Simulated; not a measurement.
Born–Oppenheimer molecular dynamics of ClH3Sn (5 atoms, charge 0, multiplicity 1). It starts at the highest image of a converged band, a first-order saddle point between two minima.

The calculation used RKS BHLYP-D4/def2-mTZVP.

* ensemble: NVE (velocity Verlet)
* time step: 0.5 fs
* steps asked: 200
* starting velocities drawn for: 100 K
* seed: 2542

Frames 0.5 fs apart, positions in Å, forces in eV/Å.

Velocities at 90.0 fs (Å/ps):

```
Sn -1.33 0.05 -3.38
Cl 4.16 -0.05 12.15
H 50.39 -3.69 -6.09
H -24.82 4.63 -18.57
H -15.34 -4.54 -5.09
```

```xyz
5
Properties=species:S:1:pos:R:3:forces:R:3 time_fs=90.0 energy_less_start_eV=-0.546 T=1509
Sn 0.144 0.002 -0.670 0.22 0.31 -0.12
Cl 1.628 -0.006 2.606 2.25 0.00 1.21
H 2.872 -0.005 3.239 -2.30 0.00 -1.27
H -0.616 1.223 0.355 0.00 0.08 -0.04
H -0.545 -1.227 0.335 -0.17 -0.39 0.21
5
Properties=species:S:1:pos:R:3:forces:R:3 time_fs=90.5 energy_less_start_eV=-0.513 T=1425
Sn 0.143 0.002 -0.671 0.19 0.29 -0.07
Cl 1.630 -0.006 2.612 2.47 0.00 1.27
H 2.894 -0.007 3.234 -2.52 0.00 -1.34
H -0.629 1.226 0.345 0.01 0.06 -0.05
H -0.553 -1.230 0.333 -0.15 -0.35 0.18
5
Properties=species:S:1:pos:R:3:forces:R:3 time_fs=91.0 energy_less_start_eV=-0.497 T=1384
Sn 0.143 0.002 -0.673 0.15 0.25 -0.01
Cl 1.632 -0.006 2.618 2.58 -0.01 1.28
H 2.911 -0.009 3.227 -2.64 0.01 -1.35
H -0.641 1.228 0.336 0.03 0.04 -0.06
H -0.561 -1.234 0.331 -0.12 -0.30 0.14
5
Properties=species:S:1:pos:R:3:forces:R:3 time_fs=91.5 energy_less_start_eV=-0.502 T=1396
Sn 0.142 0.002 -0.675 0.11 0.22 0.05
Cl 1.635 -0.006 2.625 2.59 -0.01 1.24
H 2.921 -0.011 3.216 -2.65 0.01 -1.31
H -0.653 1.231 0.326 0.04 0.02 -0.08
H -0.569 -1.238 0.329 -0.09 -0.24 0.10
5
Properties=species:S:1:pos:R:3:forces:R:3 time_fs=92.0 energy_less_start_eV=-0.526 T=1457
Sn 0.141 0.002 -0.676 0.06 0.17 0.12
Cl 1.637 -0.006 2.631 2.50 -0.01 1.15
H 2.925 -0.013 3.201 -2.56 0.02 -1.22
H -0.665 1.233 0.317 0.05 0.00 -0.09
H -0.578 -1.243 0.328 -0.06 -0.17 0.05
5
Properties=species:S:1:pos:R:3:forces:R:3 time_fs=92.5 energy_less_start_eV=-0.566 T=1560
Sn 0.141 0.002 -0.678 0.01 0.13 0.18
Cl 1.640 -0.006 2.638 2.30 -0.02 1.01
H 2.922 -0.014 3.184 -2.36 0.02 -1.09
H -0.677 1.236 0.307 0.07 -0.02 -0.10
H -0.587 -1.248 0.327 -0.02 -0.11 0.00
5
Properties=species:S:1:pos:R:3:forces:R:3 time_fs=93.0 energy_less_start_eV=-0.616 T=1687
Sn 0.140 0.002 -0.680 -0.03 0.08 0.25
Cl 1.643 -0.006 2.644 1.96 -0.02 0.83
H 2.914 -0.016 3.165 -2.02 0.02 -0.92
H -0.690 1.239 0.296 0.08 -0.05 -0.11
H -0.596 -1.254 0.326 0.02 -0.04 -0.05
5
Properties=species:S:1:pos:R:3:forces:R:3 time_fs=93.5 energy_less_start_eV=-0.666 T=1814
Sn 0.139 0.002 -0.681 -0.08 0.04 0.30
Cl 1.646 -0.006 2.651 1.47 -0.02 0.60
H 2.902 -0.018 3.143 -1.53 0.02 -0.69
H -0.701 1.241 0.286 0.09 -0.06 -0.12
H -0.605 -1.259 0.324 0.05 0.02 -0.10
5
Properties=species:S:1:pos:R:3:forces:R:3 time_fs=94.0 energy_less_start_eV=-0.704 T=1911
Sn 0.139 0.002 -0.683 -0.12 -0.01 0.36
Cl 1.650 -0.006 2.657 0.80 -0.01 0.32
H 2.885 -0.019 3.119 -0.86 0.01 -0.41
H -0.713 1.244 0.275 0.10 -0.08 -0.13
H -0.614 -1.265 0.323 0.08 0.09 -0.14
5
Properties=species:S:1:pos:R:3:forces:R:3 time_fs=94.5 energy_less_start_eV=-0.719 T=1948
Sn 0.138 0.002 -0.685 -0.16 -0.05 0.41
Cl 1.653 -0.006 2.664 -0.06 0.00 -0.01
H 2.867 -0.021 3.095 0.00 0.01 -0.08
H -0.724 1.246 0.264 0.11 -0.10 -0.13
H -0.622 -1.270 0.321 0.11 0.14 -0.18
5
Properties=species:S:1:pos:R:3:forces:R:3 time_fs=95.0 energy_less_start_eV=-0.703 T=1906
Sn 0.137 0.002 -0.686 -0.19 -0.09 0.45
Cl 1.656 -0.006 2.671 -1.07 0.01 -0.36
H 2.848 -0.022 3.070 1.01 -0.01 0.26
H -0.735 1.248 0.253 0.11 -0.11 -0.14
H -0.630 -1.275 0.319 0.14 0.19 -0.22
5
Properties=species:S:1:pos:R:3:forces:R:3 time_fs=95.5 energy_less_start_eV=-0.657 T=1791
Sn 0.137 0.002 -0.688 -0.22 -0.12 0.48
Cl 1.659 -0.006 2.677 -2.16 0.03 -0.68
H 2.832 -0.024 3.046 2.10 -0.03 0.58
H -0.746 1.250 0.241 0.12 -0.12 -0.14
H -0.638 -1.280 0.316 0.17 0.24 -0.25
```

Of the whole run (100 fs, mean temperature of the second half 1376 K): The conserved energy stayed within 0.55 meV per atom of its start (net change -0.35 meV per atom), so the integration is sound. The kinetic energy rose, since the run started high on the potential surface and went downhill. It ends in pieces (ClH + H2Sn), so much of that is their flight and rotation, not heat. A run of 0.1 ps of so small a system gives no equilibrium averages. The orbitals stay closed-shell, which can raise the energy where a bond breaks towards radicals; this wasn't checked here.

Run time: 5.6 min on 1 thread of Intel(R) Xeon(R) Platinum 8559C (Emerald Rapids), with other jobs on the host, peak memory 0.15 GiB.
